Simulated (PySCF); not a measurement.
Can point charges reproduce the dipole moment of `CCC#C[SiH2]C(Cl)Cl`?

Coordinates (GFN2-xTB, Å) and charges (e) from the PBE0/pcSseg-1 density (PySCF):

```csv
atom,x,y,z,Mulliken,IAO,Hirshfeld,ESP-fitted
C1,-2.652,0.614,-0.761,-0.2792,-0.4088,-0.1064,-0.2806
C2,-2.317,-0.652,0.029,-0.2175,-0.2732,-0.0451,+0.2209
C3,-0.894,-0.755,0.265,+0.0441,+0.0238,-0.0093,-0.0876
C4,0.299,-0.804,0.445,-0.4593,-0.3974,-0.1907,-0.3212
Si5,2.120,-0.874,0.677,+0.7455,+0.8004,+0.3371,+0.5227
C6,2.739,0.879,0.150,-0.4596,-0.3736,-0.0553,-0.4600
Cl7,2.277,1.209,-1.534,-0.0773,-0.0644,-0.0535,-0.0347
Cl8,4.508,0.958,0.307,-0.0836,-0.0704,-0.0570,-0.0544
H9,-3.724,0.672,-0.938,+0.1189,+0.1457,+0.0469,+0.0650
H10,-2.137,0.609,-1.719,+0.1305,+0.1525,+0.0461,+0.0959
H11,-2.341,1.499,-0.210,+0.1254,+0.1496,+0.0451,+0.0901
H12,-2.646,-1.536,-0.524,+0.1572,+0.1689,+0.0604,+0.0269
H13,-2.834,-0.641,0.993,+0.1558,+0.1678,+0.0594,+0.0261
H14,2.762,-1.836,-0.215,-0.0482,-0.0982,-0.0615,-0.0399
H15,2.493,-1.033,2.083,-0.0672,-0.1098,-0.0657,-0.0682
H16,2.339,1.700,0.744,+0.2145,+0.1873,+0.0493,+0.2990
```

Q: Compute μ = Σ q r for each scheme (1 e·Å = 4.803 D) and compare with the dipole of the full density.

A: The full density gives (-3.05, -0.58, 1.05) D, 3.28 D in size; dipole vectors point from the negative to the positive end.

```json
{"scheme": "Mulliken", "μx": "-4.01", "μy": "-1.90", "μz": "1.35", "size (D)": "4.64", "share of the full size (%)": "141", "angle to the full dipole (°)": "14"}
{"scheme": "IAO", "μx": "-2.22", "μy": "-1.37", "μz": "1.32", "size (D)": "2.92", "share of the full size (%)": "89", "angle to the full dipole (°)": "21"}
{"scheme": "Hirshfeld", "μx": "-1.93", "μy": "-0.37", "μz": "0.41", "size (D)": "2.01", "share of the full size (%)": "61", "angle to the full dipole (°)": "7"}
{"scheme": "ESP-fitted", "μx": "-3.10", "μy": "-0.56", "μz": "1.11", "size (D)": "3.34", "share of the full size (%)": "102", "angle to the full dipole (°)": "1"}
```

Q: Which set comes closest?

A: Length of the difference vector: ESP-fitted 0.08 D, IAO 1.18 D, Hirshfeld 1.31 D, Mulliken 1.66 D. Closest: ESP-fitted. 

Q: What is left for the Hirshfeld atoms' own dipoles?

A: The Hirshfeld atoms' densities add up to the full density, so μ = Σ q r + Σ (atomic dipoles). The atomic dipoles sum to (-3.05, -0.58, 1.05) − (-1.93, -0.37, 0.41) = (-1.12, -0.21, 0.64) D, 1.31 D in size.

Q: With the origin at the mean of the coordinates, (0.000, 0.001, -0.013) Å, which are the largest single terms, by size, of the Mulliken dipole along the direction of the full one?

A: C6 +5.86, Si5 -5.72, C1 -2.84, C2 -2.39, H16 -2.30 D; all 16 atoms together +4.50 D. The single terms depend on the origin, their sum doesn't.

Q: Give the size of the full dipole in other units.

A: 3.28 D = 1.290 au = 0.683 e·Å = 10.94 × 10⁻³⁰ C·m.

One conformer (not necessarily the lowest) at the GFN2-xTB geometry, without solvent, vibrations or thermal averaging.

The values belong to the conformer `[CH3:1][CH2:2][C:3]#[C:4][SiH2:5][CH:6]([Cl:7])[Cl:8]`: C4–Si5–C6–Cl7 -59°.

Cost: the PBE0/pcSseg-1 NMR shielding run behind this (16 atoms in its input) needed 58 s (wall time) on one thread of Arm Neoverse N1, with a peak memory of 0.87 GiB. The host was shared with other jobs, which can slow a run.
